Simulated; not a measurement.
C2H3BrFSbSe (`F[CH]([SbH2])C(=[Se])Br`), relaxed with RKS PBE0-D4/def2-TZVP from a GFN2-xTB geometry. The force threshold is 0.005 eV/Å; the program also tests the step.

The species carries charge 0 and has multiplicity 1. Sb takes the def2 core potential.

Start:

```xyz
9

F     0.476    1.605   -0.091
C    -0.248    0.476    0.166
Sb    0.395   -1.069   -1.380
C     0.001   -0.074    1.470
Se    1.265    0.367    2.597
Br   -1.185   -1.578    1.767
H    -1.296    0.676   -0.055
H     1.422    0.102   -2.051
H    -0.829   -0.506   -2.423
```

| step | energy (eV) | largest force (eV/Å) | largest move (Å) |
| --- | --- | --- | --- |
| 1 | -146753.3553 | 0.834 | 0.000 |
| 2 (rejected) | -146753.3179 | 0.890 | 0.148 |
| 3 | -146753.3901 | 0.588 | 0.062 |
| 4 | -146753.3975 | 0.368 | 0.022 |
| 5 | -146753.4011 | 0.067 | 0.016 |
| 6 | -146753.4017 | 0.044 | 0.030 |
| 7 | -146753.4018 | 0.027 | 0.005 |
| 8 | -146753.4018 | 0.010 | 0.003 |
| 9 | -146753.4018 | 0.006 | 0.006 |
| 10 | -146753.4019 | 0.041 | 0.025 |
| 11 (rejected) | -146753.4004 | 0.222 | 0.133 |
| 13 | -146753.4030 | 0.108 | 0.098 |
| 15 | -146753.4039 | 0.329 | 0.119 |
| 17 | -146753.4227 | 0.141 | 0.200 |
| 19 | -146753.4243 | 0.030 | 0.016 |
| 21 | -146753.4282 | 0.200 | 0.111 |
| 23 | -146753.4319 | 0.088 | 0.063 |
| 25 | -146753.4330 | 0.023 | 0.026 |
| 27 | -146753.4335 | 0.010 | 0.020 |
| 29 | -146753.4336 | 0.012 | 0.021 |
| 31 | -146753.4336 | 0.005 | 0.004 |

End:

```xyz
9

F     0.022    1.657   -0.213
C    -0.464    0.432    0.121
Sb    0.004   -1.028   -1.518
C     0.096   -0.083    1.376
Se    1.487    0.533    2.232
Br   -0.906   -1.601    1.964
H    -1.558    0.471    0.157
H     1.646   -0.570   -1.448
H    -0.327    0.190   -2.671
```

Run time 5.9 min (4 threads of a server CPU on a shared host); peak host memory 1.2 GiB.
